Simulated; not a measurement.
Relaxation of a periodic cell of 40 atoms, H₄CO₃ (packed as 5 HCOOH + 5 H2O, density as packed 0.88 g/cm³ with natural masses), to a largest force component of 0.3 eV/Å in at most 15 steps.

Computed with DFT PBEsol, scalar-relativistic, plane waves, PAW. Settings: cutoff 420 eV, k mesh 1x1x1, fermi-dirac smearing 0.05 eV, no spin polarisation.

```xyz
40
Lattice="8.4554 0.0000 0.0000 0.0000 8.4554 0.0000 0.0000 0.0000 8.4554" Properties=species:S:1:pos:R:3:forces:R:3
O -0.046 5.665 0.363 0.84 0.29 0.20
C 1.139 5.065 0.610 -0.03 -0.72 -0.86
O 1.602 4.146 -0.031 -0.60 1.33 0.77
H -0.425 5.206 -0.416 0.43 0.25 -0.28
H 1.614 5.539 1.477 0.24 0.20 0.33
O 8.545 7.290 4.304 -0.21 -0.14 -0.10
C 7.625 7.490 5.272 -1.10 -0.49 -0.24
O 6.540 6.952 5.325 1.14 0.34 0.33
H 8.151 6.641 3.685 -0.28 0.07 -0.18
H 8.013 8.213 6.000 -0.20 0.55 0.24
O 1.209 -0.393 7.791 -0.26 0.27 0.24
C 0.435 0.649 8.161 0.02 -0.18 -0.39
O -0.359 1.218 7.443 0.55 0.09 0.22
H 0.991 -0.573 6.853 0.20 -0.02 -0.04
H 0.636 0.899 9.209 0.00 0.11 0.33
O 1.827 1.382 4.450 0.06 -0.10 -0.19
C 2.845 0.520 4.661 0.75 0.79 0.17
O 3.980 0.839 4.947 -0.65 -0.05 -0.22
H 2.201 2.279 4.575 0.08 0.04 0.08
H 2.486 -0.507 4.534 -0.27 -0.14 0.15
O 5.378 5.599 7.855 -0.28 0.61 -0.16
C 5.444 6.937 8.026 0.67 0.11 -0.12
O 6.466 7.572 8.178 -0.68 -0.52 0.12
H 6.304 5.277 7.881 -0.50 0.04 -0.15
H 4.431 7.357 8.007 -0.34 0.22 0.00
O 6.718 3.899 1.018 -0.43 -0.61 0.63
H 6.860 4.824 1.266 0.24 0.08 0.03
H 7.053 3.845 0.111 0.01 -0.82 0.05
O 5.364 6.040 3.257 -0.22 0.25 -0.79
H 4.828 5.518 3.872 0.14 -0.20 0.37
H 5.585 5.415 2.551 -0.33 -0.26 -0.10
O 2.460 2.182 7.262 0.25 -0.64 -0.53
H 3.124 2.650 6.734 0.32 0.00 0.11
H 1.617 2.543 6.951 -0.14 0.12 0.17
O 2.495 5.985 4.360 0.17 -0.57 0.20
H 2.956 6.529 3.704 0.45 -0.03 -0.35
H 1.925 5.410 3.829 -0.06 -0.10 -0.05
O 7.231 4.024 4.780 0.14 -0.09 0.10
H 7.849 4.733 5.011 -0.08 0.22 0.05
H 7.573 3.678 3.943 -0.05 -0.28 -0.16
```

Problem. Where does it end, and by what steps?

Solution. It did not converge within its limit. Limits of this set-up: coarse k mesh. After 14 steps the energy has fallen by 5.520 eV; H14 moved furthest, 1.81 Å.

```
step  energy less start (eV)  largest force component (eV/Å)  accepted
   0                  0.0000                           1.330       yes
   1                 -0.8845                           0.757       yes
   2                 -1.4417                           1.888       yes
   3                 -2.0183                           1.411       yes
   4                 -2.4952                           1.543       yes
   5                 -2.8719                           1.186       yes
   6                 -3.2449                           2.054       yes
   7                 -3.5989                           1.815       yes
   8                 -4.0687                           1.350       yes
   9                 -4.4230                           1.442       yes
  10                 -4.6737                           2.175       yes
  11                 -4.8939                           1.828       yes
  12                 -5.1964                           0.569       yes
  13                 -5.3503                           0.490       yes
  14                 -5.5199                           0.349       yes
```

```xyz
40
Lattice="8.4554 0.0000 0.0000 0.0000 8.4554 0.0000 0.0000 0.0000 8.4554" Properties=species:S:1:pos:R:3
O 0.147 6.012 1.153
C 1.263 5.349 0.773
O 1.457 4.934 -0.350
H -0.461 6.256 0.376
H 1.934 5.244 1.660
O 7.943 7.687 3.575
C 7.158 7.482 4.614
O 6.652 6.408 4.917
H 8.105 6.836 3.080
H 6.980 8.418 5.184
O 1.183 0.467 8.028
C 0.203 1.021 8.733
O -0.350 2.063 8.428
H 1.466 1.115 7.311
H -0.031 0.420 9.649
O 1.938 1.170 4.581
C 2.983 0.347 4.605
O 4.019 0.556 5.215
H 2.115 1.928 5.239
H 2.783 -0.567 4.003
O 5.109 5.392 7.899
C 5.605 6.590 7.697
O 6.700 6.985 8.090
H 5.740 4.840 8.487
H 4.889 7.253 7.149
O 6.591 3.964 1.131
H 7.339 4.566 1.335
H 7.033 3.155 0.746
O 4.879 5.269 3.048
H 5.519 5.586 3.725
H 5.370 4.618 2.497
O 2.348 2.680 6.665
H 3.313 2.700 6.801
H 1.996 3.507 7.082
O 2.262 5.620 3.679
H 3.207 5.333 3.570
H 1.787 4.902 4.137
O 8.233 4.108 4.474
H 7.647 4.842 4.766
H 7.612 3.478 4.060
```

Time of the run: 68 s on 1 thread of Intel(R) Xeon(R) Platinum 8259CL CPU @ 2.50GHz (Skylake/Cascade Lake), on a shared host, peak memory 0.6 GiB.
